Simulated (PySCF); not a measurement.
Ga(F)(Me)2(OH2) (C2H8FGaO), SMILES O.[CH3][Ga]([CH3])[F] (of its parts, which are bonded in the computed structure), neutral, multiplicity 1.

The structure is a stationary point at PBE0-D3(BJ)/def2-SVP.

Two levels are set side by side: PBE/def2-TZVP (PySCF) and B3LYP/def2-TZVP (PySCF). Same geometry, gas phase. Differences are taken from unrounded values.

```json
[
 {"quantity": "orbital gap (eV)", "PBE": "5.60"},
 {"quantity": "highest occupied level (eV)", "PBE": "-6.35"},
 {"quantity": "lowest empty level (eV)", "PBE": "-0.74"},
 {"quantity": "dipole moment (D)", "PBE": "2.59"},
 {"quantity": "mean polarisability (bohr³)", "PBE": "61.3"}
]
```

Problem. These are the PBE values. What does B3LYP give? (An estimate is asked for; the answer gives what the named calculation found.)

Solution. 
```tsv
quantity	B3LYP	PBE minus B3LYP
orbital gap (eV)	7.15	-1.54
highest occupied level (eV)	-7.41	1.06
lowest empty level (eV)	-0.26	-0.48
dipole moment (D)	2.66	-0.07
mean polarisability (bohr³)	59.0	2.3
```

PBE's occupied levels lie high since its potential decays too fast outside the molecule; exact exchange lowers them and widens the gap. Loosely held outer electrons make PBE densities more polarisable. Differences between two approximate levels are no errors against the true value.

Rough cost on one machine, each run with all the roots and properties that it gave: B3LYP against PBE within a factor of 2.
